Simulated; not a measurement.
Molecular dynamics of FGe2H7S

Input file:

```yaml
crystal:
  periodic: [false, false, false]
  atoms:
    - { symbol: Ge, position_ang: [-0.029932, -0.217865, -0.110845] }
    - { symbol: F, position_ang: [0.153233, -0.096557, 1.944337] }
    - { symbol: H, position_ang: [1.311516, 0.212205, -0.682643] }
    - { symbol: H, position_ang: [-0.888792, 1.042447, 0.102667] }
    - { symbol: Ge, position_ang: [-1.362557, -1.98848, -1.159774] }
    - { symbol: H, position_ang: [-2.088199, -2.748701, -0.047632] }
    - { symbol: H, position_ang: [-2.397679, -1.337023, -2.089926] }
    - { symbol: H, position_ang: [-0.440545, -2.914387, -1.948175] }
    - { symbol: S, position_ang: [1.469673, -2.287068, 1.087997] }
    - { symbol: H, position_ang: [0.500319, -3.163917, 1.372938] }
    - { symbol: H, position_ang: [0.738562, -0.924352, 2.006956] }
basis:
  gaussian: { orbitals: def2-SVP }
hamiltonian:
  xc: hf
md:
  timestep: 0.5
  n_steps: 200
  ensemble: nve
  temperature: 100.0
  initial_velocities: maxwell_boltzmann
  seed: 8114
```

Launched with:

```bash
$ dft run input.yaml --threads 4 --pin off --max-ram 5120MiB --backend cpu --events-out ev --progress --plain --runs-dir out
```

It starts at the highest image of a converged band. Of that band: Neighbouring images differ by up to 1.7 eV, so the band resolves the path poorly. A vibrational analysis at the climbing image gives one clearly imaginary mode, 394i cm⁻¹: a first-order saddle point.

Output, in part (one step line in 4, the closing report, with atoms numbered from 0):

```
md step     0: t =     0.00 fs  T =   100.0 K  F+E_penalty+E_count = -126560.17404579 eV  E_kin = 0.116334 eV  conserved = -126560.05771179 eV  (34 SCF iters)
md step     4: t =     2.00 fs  T =    79.7 K  F+E_penalty+E_count = -126560.15025193 eV  E_kin = 0.092746 eV  conserved = -126560.05750546 eV  (35 SCF iters)
md step     8: t =     4.00 fs  T =    59.7 K  F+E_penalty+E_count = -126560.12681498 eV  E_kin = 0.069483 eV  conserved = -126560.05733244 eV  (37 SCF iters)
md step    12: t =     6.00 fs  T =    67.9 K  F+E_penalty+E_count = -126560.13662452 eV  E_kin = 0.079007 eV  conserved = -126560.05761752 eV  (35 SCF iters)
md step    16: t =     8.00 fs  T =    59.9 K  F+E_penalty+E_count = -126560.12721746 eV  E_kin = 0.069638 eV  conserved = -126560.05757943 eV  (35 SCF iters)
md step    20: t =    10.00 fs  T =    38.8 K  F+E_penalty+E_count = -126560.10245380 eV  E_kin = 0.045097 eV  conserved = -126560.05735719 eV  (35 SCF iters)
md step    24: t =    12.00 fs  T =    43.5 K  F+E_penalty+E_count = -126560.10800316 eV  E_kin = 0.050583 eV  conserved = -126560.05741968 eV  (37 SCF iters)
md step    28: t =    14.00 fs  T =    62.8 K  F+E_penalty+E_count = -126560.13074109 eV  E_kin = 0.073101 eV  conserved = -126560.05764015 eV  (36 SCF iters)
md step    32: t =    16.00 fs  T =    57.5 K  F+E_penalty+E_count = -126560.12448718 eV  E_kin = 0.066907 eV  conserved = -126560.05758066 eV  (35 SCF iters)
md step    36: t =    18.00 fs  T =    38.0 K  F+E_penalty+E_count = -126560.10156080 eV  E_kin = 0.044191 eV  conserved = -126560.05736947 eV  (37 SCF iters)
md step    40: t =    20.00 fs  T =    40.7 K  F+E_penalty+E_count = -126560.10482227 eV  E_kin = 0.047367 eV  conserved = -126560.05745489 eV  (35 SCF iters)
md step    44: t =    22.00 fs  T =    52.0 K  F+E_penalty+E_count = -126560.11814762 eV  E_kin = 0.060550 eV  conserved = -126560.05759715 eV  (35 SCF iters)
md step    48: t =    24.00 fs  T =    46.2 K  F+E_penalty+E_count = -126560.11117926 eV  E_kin = 0.053699 eV  conserved = -126560.05747986 eV  (36 SCF iters)
md step    52: t =    26.00 fs  T =    42.8 K  F+E_penalty+E_count = -126560.10709337 eV  E_kin = 0.049745 eV  conserved = -126560.05734815 eV  (37 SCF iters)
md step    56: t =    28.00 fs  T =    63.9 K  F+E_penalty+E_count = -126560.13183896 eV  E_kin = 0.074360 eV  conserved = -126560.05747881 eV  (35 SCF iters)
md step    60: t =    30.00 fs  T =    89.4 K  F+E_penalty+E_count = -126560.16149967 eV  E_kin = 0.104037 eV  conserved = -126560.05746241 eV  (36 SCF iters)
md step    64: t =    32.00 fs  T =   127.9 K  F+E_penalty+E_count = -126560.20589042 eV  E_kin = 0.148796 eV  conserved = -126560.05709462 eV  (36 SCF iters)
md step    68: t =    34.00 fs  T =   246.0 K  F+E_penalty+E_count = -126560.34351866 eV  E_kin = 0.286225 eV  conserved = -126560.05729354 eV  (36 SCF iters)
md step    72: t =    36.00 fs  T =   393.5 K  F+E_penalty+E_count = -126560.51702433 eV  E_kin = 0.457772 eV  conserved = -126560.05925186 eV  (34 SCF iters)
md step    76: t =    38.00 fs  T =   370.5 K  F+E_penalty+E_count = -126560.48749354 eV  E_kin = 0.431011 eV  conserved = -126560.05648288 eV  (35 SCF iters)
md step    80: t =    40.00 fs  T =   595.3 K  F+E_penalty+E_count = -126560.75141741 eV  E_kin = 0.692505 eV  conserved = -126560.05891265 eV  (36 SCF iters)
md step    84: t =    42.00 fs  T =   781.1 K  F+E_penalty+E_count = -126560.96763990 eV  E_kin = 0.908664 eV  conserved = -126560.05897547 eV  (35 SCF iters)
md step    88: t =    44.00 fs  T =   798.8 K  F+E_penalty+E_count = -126560.98628362 eV  E_kin = 0.929327 eV  conserved = -126560.05695671 eV  (36 SCF iters)
md step    92: t =    46.00 fs  T =  1002.7 K  F+E_penalty+E_count = -126561.22414069 eV  E_kin = 1.166451 eV  conserved = -126560.05768985 eV  (35 SCF iters)
md step    96: t =    48.00 fs  T =  1249.6 K  F+E_penalty+E_count = -126561.51415250 eV  E_kin = 1.453681 eV  conserved = -126560.06047153 eV  (34 SCF iters)
md step   100: t =    50.00 fs  T =  1184.4 K  F+E_penalty+E_count = -126561.43452695 eV  E_kin = 1.377868 eV  conserved = -126560.05665859 eV  (35 SCF iters)
md step   104: t =    52.00 fs  T =  1265.1 K  F+E_penalty+E_count = -126561.53212470 eV  E_kin = 1.471750 eV  conserved = -126560.06037432 eV  (35 SCF iters)
md step   108: t =    54.00 fs  T =  1095.5 K  F+E_penalty+E_count = -126561.33347113 eV  E_kin = 1.274489 eV  conserved = -126560.05898219 eV  (34 SCF iters)
md step   112: t =    56.00 fs  T =   779.7 K  F+E_penalty+E_count = -126560.96378713 eV  E_kin = 0.907040 eV  conserved = -126560.05674674 eV  (24 SCF iters)
md step   116: t =    58.00 fs  T =   750.8 K  F+E_penalty+E_count = -126560.93092213 eV  E_kin = 0.873380 eV  conserved = -126560.05754242 eV  (24 SCF iters)
md step   120: t =    60.00 fs  T =   851.2 K  F+E_penalty+E_count = -126561.05012069 eV  E_kin = 0.990199 eV  conserved = -126560.05992172 eV  (24 SCF iters)
md step   124: t =    62.00 fs  T =   820.1 K  F+E_penalty+E_count = -126561.00965400 eV  E_kin = 0.954027 eV  conserved = -126560.05562717 eV  (24 SCF iters)
md step   128: t =    64.00 fs  T =  1152.9 K  F+E_penalty+E_count = -126561.40149115 eV  E_kin = 1.341239 eV  conserved = -126560.06025247 eV  (24 SCF iters)
md step   132: t =    66.00 fs  T =  1285.8 K  F+E_penalty+E_count = -126561.55474883 eV  E_kin = 1.495780 eV  conserved = -126560.05896836 eV  (24 SCF iters)
md step   136: t =    68.00 fs  T =  1244.8 K  F+E_penalty+E_count = -126561.50533539 eV  E_kin = 1.448071 eV  conserved = -126560.05726406 eV  (26 SCF iters)
md step   140: t =    70.00 fs  T =  1343.1 K  F+E_penalty+E_count = -126561.62083255 eV  E_kin = 1.562450 eV  conserved = -126560.05838235 eV  (24 SCF iters)
md step   144: t =    72.00 fs  T =  1354.1 K  F+E_penalty+E_count = -126561.63570467 eV  E_kin = 1.575320 eV  conserved = -126560.06038433 eV  (36 SCF iters)
md step   148: t =    74.00 fs  T =  1119.8 K  F+E_penalty+E_count = -126561.35849765 eV  E_kin = 1.302691 eV  conserved = -126560.05580710 eV  (37 SCF iters)
md step   152: t =    76.00 fs  T =  1176.1 K  F+E_penalty+E_count = -126561.42839007 eV  E_kin = 1.368152 eV  conserved = -126560.06023777 eV  (24 SCF iters)
md step   156: t =    78.00 fs  T =  1010.2 K  F+E_penalty+E_count = -126561.23302891 eV  E_kin = 1.175198 eV  conserved = -126560.05783043 eV  (24 SCF iters)
md step   160: t =    80.00 fs  T =   857.7 K  F+E_penalty+E_count = -126561.05443572 eV  E_kin = 0.997799 eV  conserved = -126560.05663711 eV  (25 SCF iters)
md step   164: t =    82.00 fs  T =   956.4 K  F+E_penalty+E_count = -126561.17107788 eV  E_kin = 1.112636 eV  conserved = -126560.05844179 eV  (24 SCF iters)
md step   168: t =    84.00 fs  T =   971.3 K  F+E_penalty+E_count = -126561.18969360 eV  E_kin = 1.129993 eV  conserved = -126560.05970019 eV  (23 SCF iters)
md step   172: t =    86.00 fs  T =   881.5 K  F+E_penalty+E_count = -126561.08113591 eV  E_kin = 1.025456 eV  conserved = -126560.05568000 eV  (24 SCF iters)
md step   176: t =    88.00 fs  T =  1136.6 K  F+E_penalty+E_count = -126561.38256354 eV  E_kin = 1.322282 eV  conserved = -126560.06028202 eV  (24 SCF iters)
md step   180: t =    90.00 fs  T =  1133.4 K  F+E_penalty+E_count = -126561.37618039 eV  E_kin = 1.318556 eV  conserved = -126560.05762478 eV  (24 SCF iters)
md step   184: t =    92.00 fs  T =  1172.5 K  F+E_penalty+E_count = -126561.42065500 eV  E_kin = 1.363985 eV  conserved = -126560.05667021 eV  (25 SCF iters)
md step   188: t =    94.00 fs  T =  1440.2 K  F+E_penalty+E_count = -126561.73446217 eV  E_kin = 1.675442 eV  conserved = -126560.05902054 eV  (24 SCF iters)
md step   192: t =    96.00 fs  T =  1520.5 K  F+E_penalty+E_count = -126561.82844752 eV  E_kin = 1.768812 eV  conserved = -126560.05963565 eV  (24 SCF iters)
md step   196: t =    98.00 fs  T =  1477.0 K  F+E_penalty+E_count = -126561.77508777 eV  E_kin = 1.718210 eV  conserved = -126560.05687771 eV  (24 SCF iters)
md step   200: t =   100.00 fs  T =  1604.8 K  F+E_penalty+E_count = -126561.92760349 eV  E_kin = 1.866977 eV  conserved = -126560.06062614 eV  (29 SCF iters)
Total energy: -126561.92760349 eV, -4651.0650526724 hartree
Atom 0 at    -0.190834     0.021620    -0.151461 Å, force     0.535165    -0.309989    -1.959939 eV/Å
Atom 1 at    -0.313904     0.214340     1.520207 Å, force    -0.198575    -0.138835     1.557602 eV/Å
Atom 2 at     1.326419     0.060007    -0.484547 Å, force    -0.428769    -0.029814     0.103627 eV/Å
Atom 3 at    -0.897499     1.243076    -0.701040 Å, force    -0.095646     0.410476    -0.173260 eV/Å
Atom 4 at    -1.368845    -1.949768    -1.127787 Å, force     0.039324    -0.281124     1.057253 eV/Å
Atom 5 at    -2.483968    -2.381974    -0.126906 Å, force     0.284577     0.060625    -0.309115 eV/Å
Atom 6 at    -2.016050    -1.603294    -2.449701 Å, force    -0.122058     0.263648    -0.338627 eV/Å
Atom 7 at    -0.416427    -3.134171    -1.367663 Å, force    -0.026440     0.071941     0.070455 eV/Å
Atom 8 at     2.025070    -2.991783     1.366343 Å, force     0.049203     0.105413    -0.081239 eV/Å
Atom 9 at     1.416294    -4.174990     1.387707 Å, force     0.017589    -0.116673     0.056529 eV/Å
Atom 10 at     2.992698    -3.333301     2.218963 Å, force    -0.054370    -0.035668     0.016714 eV/Å
Dipole moment:     0.119627    -0.369644    -0.258988 e Å
```

The run went to its last step. The conserved energy stayed within 0.29 meV per atom of its start (net change -0.26 meV per atom), so the integration is sound. The kinetic energy rose, since the run started high on the potential surface and went downhill. It ends in pieces (FGe2H5 + H2S), so much of that is their flight and rotation, not heat. A run of 0.1 ps of so small a system gives no equilibrium averages. The orbitals stay closed-shell, which can raise the energy where a bond breaks towards radicals; this wasn't checked here.

Between its relaxed ends the band would form Ge1–S9, F2–H11 and break Ge1–F2, S9–H11. These pairs go: Ge1–S9 2.82 → 4.04 Å, F2–H11 1.02 → 4.90 Å, Ge1–F2 2.07 → 1.69 Å, S9–H11 1.80 → 1.33 Å. In the last frame they stand as before the step (other bonds may differ from the relaxed reactants and products). It ends as FGe2H5 + H2S. Pairs count as bonded within 1.25 times the sum of covalent radii (0.12 Å more for H–H).

Last frame:

```xyz
11
Properties=species:S:1:pos:R:3
Ge -0.191 0.022 -0.151
F -0.314 0.214 1.520
H 1.326 0.060 -0.484
H -0.897 1.243 -0.701
Ge -1.369 -1.950 -1.128
H -2.484 -2.382 -0.127
H -2.016 -1.603 -2.450
H -0.416 -3.134 -1.368
S 2.025 -2.992 1.366
H 1.416 -4.175 1.388
H 2.993 -3.333 2.219
```

Run time: 3.5 min on 4 threads of Intel(R) Xeon(R) 6975P-C (Granite Rapids), with other jobs on the host, peak memory 0.39 GiB.
